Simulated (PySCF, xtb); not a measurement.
In(H)(Me)2(OH2) (C2H9InO), SMILES O.[CH3][InH][CH3] (of its parts, which are bonded in the computed structure), neutral, multiplicity 1.

Harmonic wavenumbers (cm⁻¹) from GFN2-xTB in xtb at its own minimum, in rising order: 31, 56, 68, 89, 93, 101, 196, 250, 318, 426, 427, 462, 474, 581, 636, 641, 658, 1218, 1236, 1376, 1452, 1456, 1460, 1471, 1476, 2958, 2968, 2973, 2978, 2983, 2990, 3555, 3566.

Problem. What does PySCF with PBE-D3(BJ)/def2-SVP give at its own minimum? (Estimate from the structure and the level; the computed values follow.)

Solution. 29, 48, 79, 91, 107, 122, 224, 327, 387, 445, 457, 486, 535, 621, 675, 683, 707, 1128, 1132, 1381, 1384, 1387, 1390, 1578, 1635, 2967, 2978, 3069, 3073, 3081, 3092, 3671, 3768. Paired by order, the mean absolute difference is 59 cm⁻¹ and the zero-point energies are 59.5 and 61.1 kcal/mol.
